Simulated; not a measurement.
Species: Pa2.25+. Configuration: [Hg] 5f(up 1, down 1) 7s2 6p(up 2.5, down 2.25) (fractional occupations, a model configuration). Calculated with a radial shooting solver on a logarithmic mesh with Libxc functionals: scalar-relativistic Kohn-Sham, PBEsol, spin-polarised, spherical densities, finite nucleus; Fermi nuclear charge, rms radius 5.6995 fm. Some entries of the table are withheld. Estimate them.

| orbital | occ. | eigenvalue (Ry) | <r> (bohr) | <r^2> (bohr^2) |
|---|---|---|---|---|
| 1s up | 1 | -8296.115 | 0.01388 | 0.0002703 |
| 1s down | 1 | -8296.114 | 0.01388 | 0.0002703 |
| 2s up | 1 | -1546.224 | 0.05829 | 0.004043 |
| 2s down | 1 | -1546.224 | 0.05829 | 0.004043 |
| 2p up | 3 | -1290.721 | 0.05413 | 0.003592 |
| 2p down | 3 | -1290.720 | 0.05413 | 0.003592 |
| 3s up | 1 | -390.0986 | 0.1503 | 0.02589 |
| 3s down | 1 | -390.0982 | 0.1503 | 0.02589 |
| 3p up | 3 | -318.9259 | 0.1543 | 0.02763 |
| 3p down | 3 | -318.9254 | 0.1543 | 0.02763 |
| 3d up | 5 | -255.8743 | 0.1403 | 0.02299 |
| 3d down | 5 | -255.8738 | 0.1403 | 0.02299 |
| 4s up | 1 | -99.81951 | 0.3261 | 0.1199 |
| 4s down | 1 | -99.81875 | 0.3261 | 0.1199 |
| 4p up | 3 | -76.54337 | 0.3507 | 0.1396 |
| 4p down | 3 | -76.54256 | 0.3507 | 0.1396 |
| 4d up | 5 | -52.68616 | 0.3643 | 0.1527 |
| 4d down | 5 | -52.68526 | 0.3643 | 0.1527 |
| 4f up | 7 | -27.26049 | 0.3622 | 0.1539 |
| 4f down | 7 | -27.25957 | 0.3622 | 0.1539 |
| 5s up | 1 | -23.22649 | 0.6821 | 0.5199 |
| 5s down | 1 | -23.22458 | 0.6821 | 0.5199 |
| 5p up | 3 | -16.07224 | 0.7679 | 0.6616 |
| 5p down | 3 | -16.07036 | 0.7678 | 0.6615 |
| 5d up | 5 | -8.44208 | 0.9059 | 0.9317 |
| 5d down | 5 | -8.43906 | 0.9056 | 0.9311 |
| 6s up | 1 | -4.90433 | 1.490 | (1) |
| 6s down | 1 | -4.89165 | 1.489 | (2) |
| 6p up | 2.5 | -3.13079 | 1.799 | 3.620 |
| 6p down | 2.25 | -3.11689 | 1.800 | 3.625 |
| 5f up | 1 | -1.70345 | 1.442 | 2.505 |
| 5f down | 1 | -1.69440 | 1.441 | 2.503 |
| 7s up | 1 | (3) | (4) | 12.31 |
| 7s down | 1 | (5) | (6) | 12.35 |

Answer. 
(1) 6s up <r^2> (bohr^2): 2.473
(2) 6s down <r^2> (bohr^2): 2.472
(3) 7s up eigenvalue (Ry): -1.38411
(4) 7s up <r> (bohr): 3.332
(5) 7s down eigenvalue (Ry): -1.38123
(6) 7s down <r> (bohr): 3.338

Time and hardware: the run behind this took 0.33 s of wall time on one thread of Arm Neoverse V2. The host was shared, so the time is rough.
